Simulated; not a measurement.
Reaction (ligand exchange at the Si–S bond): `CS[SiH2][SiH2]S` + NH₃ → `CS[SiH2][SiH2]N` + H₂S

Computed with an electronic-structure code on PBE0-D4/def2-TZVP structures; ΔE is electronic, products minus reactants. CCSD(T)/CBS is the MP2 limit (def2-TZVPP, def2-QZVPP) plus CCSD(T) − MP2 in def2-TZVPP, frozen cores. This one scheme is used for every species. DFT in def2-TZVPP. B3LYP here is the variant with VWN-RPA as its local correlation; programs differ in this. Each species was taken in one conformer, which may not be the lowest.

`CS[SiH2][SiH2]S`:

Z-matrix (Å, degrees):
```
C
S 1 1.816
H 1 1.089 2 106.7
H 1 1.091 2 111.2 3 118.5
H 1 1.090 2 111.0 3 -118.6
Si 2 2.137 1 99.6 3 177.6
Si 6 2.347 2 108.2 1 59.6
H 6 1.485 2 105.2 1 178.7
H 6 1.490 2 110.8 1 -62.8
S 7 2.140 6 106.1 2 36.7
H 7 1.487 6 112.2 2 155.7
H 7 1.490 6 110.7 2 -84.4
H 10 1.352 7 92.6 6 -17.2
```

NH₃:

Z-matrix (Å, degrees):
```
N
H 1 1.013
H 1 1.013 2 107.1
H 1 1.013 2 107.1 3 -114.5
```

`CS[SiH2][SiH2]N`:

Z-matrix (Å, degrees):
```
C
S 1 1.816
H 1 1.090 2 111.0
H 1 1.090 2 106.8 3 118.5
H 1 1.090 2 111.4 3 -122.7
Si 2 2.142 1 99.5 3 61.8
Si 6 2.345 2 107.7 1 61.3
H 6 1.486 2 104.7 1 -179.1
H 6 1.491 2 110.6 1 -61.7
N 7 1.715 6 103.9 2 38.8
H 7 1.498 6 109.5 2 -84.5
H 7 1.490 6 112.1 2 158.5
H 10 1.008 7 119.1 6 -25.1
H 10 1.006 7 123.4 6 -178.7
```

H₂S:

```xyz
3

S     0.166    0.552    0.227
H    -0.999   -0.106    0.146
H     0.833   -0.446   -0.373
```

```csv
level,ΔE (eV)
ωB97X-V,0.17
B3LYP,0.14
```

**Question.** What does CCSD(T)/CBS give? (An estimate is asked.)

**Answer.** Computed: +0.22 eV. The listed levels differ from it by -0.05, -0.08 eV.

Largest T1 diagnostic among the species: 0.012.

From PBE to PBE0 (25 % exact exchange), in def2-TZVPP and without D4, ΔE moves by −0.03 eV. The D4 term adds +0.06 eV with B3LYP and +0.03 eV with PBE0; it sums over pairs of atoms, weighted by their polarisabilities, and B3LYP, whose exchange is more repulsive, gets the larger term. In def2-TZVPP, CCSD(T) changes the Hartree–Fock value by +0.17 eV (the triples alone add +0.04 eV) and MP2 changes it by +0.22 eV.

CCSD(T)/CBS has its own doubt, a few kJ/mol and more with outer-core shells, so smaller differences from it don't rank the levels.

Wall times of runs on species here (3 to 14 atoms): PBE0-D4/def2-TZVPP single point (4 runs), 0.25 to 10 s each on 2 to 4 threads, plus one NVIDIA H100 GPU for one of the runs; PBE0-D4/def2-TZVP vibrational analysis (2 runs), 2.9 to 7.5 s each on 2 threads; CCSD(T)/def2-QZVPP single point (2 runs), 8 to 10 s each on 2 threads; MP2/def2-QZVPP single point (2 runs), 6.5 to 88 s each on 2 to 4 threads, plus one NVIDIA H100 GPU for one of the runs. They ran on AMD EPYC 7R13 or Intel Xeon at 2.5 GHz (where recorded). Some hosts and some GPUs were shared with other jobs. The program was a development build.
